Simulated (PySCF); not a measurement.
Choosing a molecule for a target property.

Species are written as SMILES; each is one conformer at its optimised geometry, gas phase, non-relativistic unless stated; the electronic structure was computed with PySCF and density fitting.

The conformers computed, where there is a choice (atom-mapped SMILES and torsion angles):
- `[SiH3:1][CH2:2][CH2:3][CH2:4][SiH2:5][S:6][SiH3:7]`: Si1–C2–C3–C4 60°, C2–C3–C4–Si5 60°, C3–C4–Si5–S6 167°, C4–Si5–S6–Si7 178°
- `[CH3:1][O:2][CH2:3][Si@@H:4]([SiH3:5])[CH2:6][CH2:7][F:8]`: C1–O2–C3–Si4 178°, O2–C3–Si4–Si5 -55°, C3–Si4–C6–C7 -78°, Si4–C6–C7–F8 -66°
- `[CH3:1][CH:2]([CH3:3])[NH:4][SiH2:5][NH:6][SiH3:7]`: C1–C2–N4–Si5 154°, C2–N4–Si5–N6 -176°, N4–Si5–N6–Si7 -167°
- `[CH3:1][C:2](=[O:3])[SiH2:4][NH:5][CH2:6]/[CH:7]=[CH:8]\[C:9]#[N:10]`: C1–C2–Si4–N5 164°, C2–Si4–N5–C6 173°, Si4–N5–C6–C7 -87°, N5–C6–C7–C8 127°
- `[CH3:1][NH:2][SiH2:3][O:4][c:5]1[cH:6][cH:7][cH:8][cH:9][n:10]1`: C1–N2–Si3–O4 177°, N2–Si3–O4–C5 176°, Si3–O4–C5–C6 180°

Question: Wanted: dipole moment between 1.3 D and 2.8 D (PBE0/pcSseg-1) and HOMO energy below -7.1 eV (PBE0/pcSseg-1), at GFN2-xTB geometries. Which candidate meets both?
A. `CN[SiH2]OC1=CC=CC=N1`
B. `[SiH3]CCC[SiH2]S[SiH3]`
C. `CC(=O)[SiH2]NC/C=C\C#N`
D. `CC(C)N[SiH2]N[SiH3]`
E. `C(F)C[Si@H]([SiH3])COC`

Answer: B. Computed values:
| species | dipole moment | HOMO energy |
| --- | --- | --- |
| CN[SiH2]OC1=CC=CC=N1 | 1.21 D | -6.58 eV |
| CC(C)N[SiH2]N[SiH3] | 1.39 D | -6.78 eV |
| [SiH3]CCC[SiH2]S[SiH3] | 1.64 D | -7.18 eV |
| CC(=O)[SiH2]NC/C=C\C#N | 2.55 D | -7.04 eV |
| C(F)C[Si@H]([SiH3])COC | 3.05 D | -7.61 eV |

Time and hardware: 5 timed runs behind this (PBE0/pcSseg-1 NMR shielding; inputs of 20 to 21 atoms) needed 43 s to 1.9 min of wall time each (median 90 s), on one thread of Arm Neoverse N1 or Arm Neoverse V2. The hosts were shared with other jobs.
